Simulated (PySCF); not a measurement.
**Excitation energy of Po²⁺ by level of theory**

Po²⁺ [Xe] 4f14 5d10 6s2 6p2 (3P) → Po²⁺ [Xe] 4f14 5d10 6s2 6p1 6d1 (high-spin determinant), as a difference of total energies. All numbers are calculated (PySCF 2.14, scalar relativity through the core potential, in aug-cc-pVTZ-PP with ECP60MDF). Correlated levels: valence: 5s2 5p6 5d10 frozen. The calculations carry no spin-orbit coupling.

| method | excitation energy (cm⁻¹) |
| --- | --- |
| UHF | 102120 |
| MP2 (valence) | 100190 |
| SCS-MP2 (valence) | 100300 |
| CCSD (valence) | 91609 |
| CCSD(T) (valence) | 86249 |

Spin-orbit coupling is strong in these open shells (close to jj coupling). The scalar numbers leave it out and a first-order estimate fails, so it can dominate the gap to the real levels.

The promoted electron is Rydberg-like, and one or two diffuse shells describe it only roughly, which tends to raise the upper state.

The coupled-cluster amplitudes are large for the upper state (T1 above 0.03 or a double amplitude above 0.15), so a single reference is strained.

One determinant can mix LS terms or lose the atom's symmetry, so its energy needn't be that of a pure term.
